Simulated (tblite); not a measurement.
Species: C₆H₁₃ClOSi.
SMILES with atom numbers: `[CH3:1][C@@H:2]1[CH2:3][C@H:4]([Cl:5])[CH2:6][O:7][CH2:8][SiH2:9]1` (hydrogens: H10, H11, H12 on C1; H13 on C2; H14, H15 on C3; H16 on C4; H17, H18 on C6; H19, H20 on C8; H21, H22 on Si9)

The geometry is computed with GFN2-xTB (gas phase).

Question: List the bond lengths, angles and torsions at this level.

Answer: 
```csv
bond,length (pm)
C1–C2,152.8
C2–C3,153.5
C3–C4,152.2
C4–Cl5,179.3
C4–C6,153.3
C6–O7,140.5
O7–C8,142.0
C8–Si9,191.8
C2–Si9,190.8
"C1–H10, C1–H11, C1–H12",108.8
C2–H13,109.6
C3–H14,109.4
C3–H15,109.3
C4–H16,109.4
C6–H17,109.7
C6–H18,109.6
C8–H19,109.1
C8–H20,109.8
Si9–H21,147.1
Si9–H22,146.5
```

Bonds in one row agree within 1 pm and their mean is given. A selection of angles:
```csv
angle,degrees
C2–C1–H10,110.6
H10–C1–H11,108.3
C1–C2–C3,109.3
C1–C2–Si9,110.1
C1–C2–H13,107.8
C3–C2–Si9,112.5
C3–C2–H13,107.6
Si9–C2–H13,109.4
C2–C3–C4,113.7
C2–C3–H14,108.8
C2–C3–H15,110.2
C4–C3–H14,107.4
C4–C3–H15,109.3
H14–C3–H15,107.2
C3–C4–Cl5,107.8
C3–C4–C6,115.9
C3–C4–H16,110.6
Cl5–C4–C6,107.6
Cl5–C4–H16,106.1
C6–C4–H16,108.3
C4–C6–O7,111.7
C4–C6–H17,108.4
C4–C6–H18,110.3
O7–C6–H17,106.5
O7–C6–H18,111.5
H17–C6–H18,108.3
C6–O7–C8,115.6
O7–C8–Si9,114.1
O7–C8–H19,104.1
O7–C8–H20,109.4
Si9–C8–H19,110.6
Si9–C8–H20,111.3
H19–C8–H20,106.8
C8–Si9–H21,109.9
C8–Si9–H22,109.0
C2–Si9–C8,108.8
C2–Si9–H21,109.0
C2–Si9–H22,110.6
H21–Si9–H22,109.4
```

Torsions: C1–C2–C3–C4 162° (antiperiplanar); C2–C3–C4–Cl5 -173° (antiperiplanar); C3–C4–C6–O7 -82° (synclinal); C4–C6–O7–C8 105° (anticlinal); C6–O7–C8–Si9 -60° (synclinal); O7–C8–Si9–C2 -14° (synperiplanar); C1–C2–Si9–C8 -170° (antiperiplanar).

O7 (cyclic ether oxygen) is bent (angle 115.6°). The 7-membered ring C2–C3–C4–C6–O7–C8–Si9 has internal angles of 108.8° to 115.9°; it is puckered, 0.33 Å rms from its mean plane, widest ring torsion 105°. Of the pairs four or more bonds apart, Si9···H18 is among the closest relative to their van der Waals radii: 3.04 Å, 92 % of the sum of Bondi's values. Si9 (SiH2 silicon) is tetrahedral (angles from 108.8° to 110.6°).

Point group: C1 (no symmetry element, even within 0.4 Å). Its GFN2-xTB frequencies are all real (lowest 59 cm⁻¹). The numbers are those of one conformer. 3 starts were optimised and ended at 0.00, 0.01 and 4.03 kcal/mol (GFN2-xTB); the lowest of these is shown.

Wall times with 22 atoms in the input: GFN2-xTB geometry optimisation, 0.99 s; GFN2-xTB harmonic vibrations run, 1.2 s. They ran on one thread of Arm Neoverse V1. This isn't a like-for-like benchmark. The hosts were shared, so the times are rough.
